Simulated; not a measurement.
Reactions of C2H6F3GeN, SMILES `C[N](C)[Ge]([F])([F])[F]`.

Isolated molecules relaxed with PBE0-D4/def2-TZVP; ΔE leaves out vibrations. CCSD(T)/CBS adds triple-zeta CCSD(T) − MP2 to the extrapolated MP2 energy (def2 sets, frozen cores). This one scheme is used for every species. DFT in def2-TZVPP. For Ge, Mg outer-core shells are correlated without core-valence functions, which leaves a few kJ/mol of doubt a bond. Scalar relativity is left out up to krypton. Each species was taken in one conformer, which may not be the lowest.

| reaction | PBE-D4 (eV) | r2SCAN-D4 (eV) | ωB97X-V (eV) | CCSD/CBS(def2) (eV) |
| --- | --- | --- | --- | --- |
| `C[N](C)[Ge]([F])([F])[F]` + `C[O][Mg][NH2]` → `C[O][Ge]([F])([F])[F]` + `C[N](C)[Mg][NH2]` | 0.62 | 0.65 | 0.68 | 0.71 |
| `C[N](C)[Ge]([F])([F])[F]` + H₂ → `[F][GeH]([F])[F]` + `CNC` | 0.00 | 0.05 | 0.03 | 0.04 |
| `C[N](C)[Ge]([F])([F])[F]` + `[SiH3][O][ZnH]` → `[F][GeH]([F])[F]` + `C[N](C)[Zn][O][SiH3]` | 0.30 | 0.35 | 0.37 | 0.35 |
| `C[N](C)[Ge]([F])([F])[F]` → `[F][GeH]([F])[F]` + `C=NC` | 1.33 | 1.42 | 1.47 | 1.42 |
| `C[N](C)[Ge]([F])([F])[F]` + `N=C=O` → `O=C=[N][Ge]([F])([F])[F]` + `CNC` | -0.06 | -0.10 | -0.11 | -0.11 |
| `C[N](C)[Ge]([F])([F])[F]` + HCl → `[F][Ge]([F])([F])[Cl]` + `CNC` | -0.39 | -0.40 | -0.35 | -0.29 |

Question: Give the CCSD(T)/CBS values in the same order. (Best estimate.)

Answer: Computed: 0.69, 0.09, 0.34, 1.42, -0.08, -0.28 eV.

Largest T1 diagnostic: 0.018, for `N=C=O`.

Wall-clock times of runs on species here (2 to 15 atoms): PBE-D4/def2-TZVPP single point (14 runs), 0.1 to 17 s each on 2 to 4 threads, plus one NVIDIA H100 GPU for 2 of the runs; PBE0-D4/def2-TZVP vibrational analysis (13 runs), 0.15 s to 2.9 min each on 2 to 4 threads, plus one NVIDIA H100 GPU for 2 of the runs. They ran on various AMD EPYC, Arm Neoverse and Intel Xeon processors (where recorded). Some hosts and some GPUs were shared, and the program was a development build.
